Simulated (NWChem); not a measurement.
```csv
,SMILES,formula,geometry optimised at
A,[Cs][Br],CsBr,PBE0-D3(BJ)/def2-TZVP
B,O=C1C=COC1,C4H4O2,PBE0/def2-SVP
C,C(C1OCO1)#C,C4H4O2,PBE0/def2-SVP
D,O=C1CC=CO1,C4H4O2,PBE0/def2-SVP
```

**Question.** Rank by dipole moment, lowest first, as NWChem gives it at PBE0/def2-TZVP; def2 core potentials past Kr. Flexible species stand in one conformer each, which need not be the lowest.

**Answer.** C (0.16 D), B (3.10 D), D (3.84 D), A (10.86 D)
